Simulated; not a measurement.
Values are calculated unless marked as measured or tabulated.
Problem. The bohrium ion Bh4+, 103 electrons, occupied as [Rn] 5f14 6d3. Level of theory: Dirac Kohn-Sham, AM05, spin-unpolarised, spherical densities, point nucleus; open shells fill j = l - 1/2 first (a radial shooting solver on a logarithmic mesh with Libxc functionals). Some entries of the table are withheld. Estimate them.

orbital,occ.,eigenvalue (hartree),<r^2> (bohr^2),<r> (bohr)
1s1/2,2,-6250.809,0.0001635,0.01063
2s1/2,2,-1243.566,0.002348,0.04375
2p1/2,2,(1),0.001553,0.03452
2p3/2,4,(2),0.002706,0.04707
3s1/2,2,-329.5436,0.01542,0.1154
3p1/2,2,(3),0.01363,0.1074
3p3/2,4,(4),0.01963,0.1298
3d3/2,4,-211.5887,0.01444,0.1109
3d5/2,6,-198.2848,0.01598,0.1171
4s1/2,2,-92.47405,0.06973,0.2481
4p1/2,2,-84.11800,0.06834,0.2445
4p3/2,4,-63.42631,0.09309,0.2862
4d3/2,4,-50.96341,0.08915,0.2782
4d5/2,6,-47.48020,0.09635,0.2896
4f5/2,6,-31.06370,0.08413,(5)
4f7/2,8,-30.05931,0.08733,(6)
5s1/2,2,-23.82665,0.2752,0.4957
5p1/2,2,-20.25465,0.2895,0.5073
5p3/2,4,-14.53997,0.3937,0.5921
5d3/2,4,-9.49908,0.4569,0.6345
5d5/2,6,-8.67568,0.4965,0.6615
6s1/2,2,-5.09366,1.228,1.049
6p1/2,2,-3.92048,1.452,1.139
5f5/2,6,-2.89821,0.7899,0.8191
6p3/2,4,-2.87284,2.112,1.374
5f7/2,8,-2.74730,0.8328,0.8405
6d3/2,3,-1.58599,3.558,1.774
6d5/2,0,-1.49836,3.915,1.861
7s1/2,0,-1.49499,6.191,2.364
7p1/2,0,-1.19785,7.941,2.674
7p3/2,0,-1.01043,10.74,3.112
6f5/2,0,-0.63486,13.49,3.456
6f7/2,0,-0.62961,13.83,3.501

Solution. 
(1) 2p1/2 eigenvalue (hartree): -1203.310
(2) 2p3/2 eigenvalue (hartree): -894.2328
(3) 3p1/2 eigenvalue (hartree): -311.5874
(4) 3p3/2 eigenvalue (hartree): -237.6069
(5) 4f5/2 <r> (bohr): 0.2696
(6) 4f7/2 <r> (bohr): 0.2750

Run time: the run behind this took 0.34 s on one thread (processor not recorded).
